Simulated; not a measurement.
The numbers below are computed, except where a source is named.
Pu30+, configuration [Kr] 4d10 4f14 5s2 5p2.

Level of theory: scalar-relativistic Kohn-Sham, PBE, spin-polarised, spherical densities, point nucleus; open shells are filled with parallel spins first (spin-orbit coupling, left out, can overturn this in heavy ions) (a radial shooting solver on a logarithmic mesh with Libxc functionals).

Energy parts (eV):
| part | energy |
|---|---|
| total | -793950.92 |
| kinetic | 945993.44 |
| electron-nucleus | -1964385.92 |
| Hartree | 236883.57 |
| exchange-correlation | -12442.01 |

Orbitals (lengths in bohr, moments of r in powers of bohr; r(90%) holds 90 % of the orbital's charge):
orbital,occ.,eigenvalue (eV),<r^2>,r(90%)
1s up,1,-123287.2,0.0002455,0.0245
1s down,1,-123286.4,0.0002455,0.0245
2s up,1,-23942.09,0.003658,0.0866
2s down,1,-23941.71,0.003658,0.0866
2p up,3,-19871.92,0.003314,0.0851
2p down,3,-19871.35,0.003314,0.0851
3s up,1,-6711.281,0.02339,0.210
3s down,1,-6710.829,0.02339,0.210
3p up,3,-5587.156,0.02531,0.221
3p down,3,-5586.659,0.02531,0.221
3d up,5,-4652.087,0.02108,0.208
3d down,5,-4651.602,0.02108,0.208
4s up,1,-2331.560,0.1062,0.438
4s down,1,-2330.724,0.1061,0.438
4p up,3,-1961.328,0.1239,0.476
4p down,3,-1960.397,0.1237,0.476
4d up,5,-1603.266,0.1328,0.501
4d down,5,-1602.192,0.1325,0.500
4f up,7,-1230.250,0.1254,0.504
4f down,7,-1229.127,0.1250,0.503
5s up,1,-1089.297,0.3917,0.826
5s down,1,-1084.064,0.3910,0.826
5p up,2,-955.1646,0.4629,0.900
5p down,0,-949.6648,0.4631,0.901

The highest occupied level is 5p up at -955.16 eV. Spin moment in Bohr magnetons: 2. For comparison, the ionisation energy in NIST's Atomic Spectra Database is 1030 eV (theoretical). In exact Kohn-Sham theory the highest level is minus the ionisation energy; the functional's error, spin-orbit coupling or QED terms that a run lacks, the filling of open shells and the uncertainty of a tabulated value can all part the two. Summed over all electrons, <r^2> = 6.180 bohr^2, which gives a Langevin (diamagnetic) susceptibility term of -4.89 x 10^-6 cm^3/mol.

The run behind this needed 0.29 s (wall time) on one thread (processor not recorded).
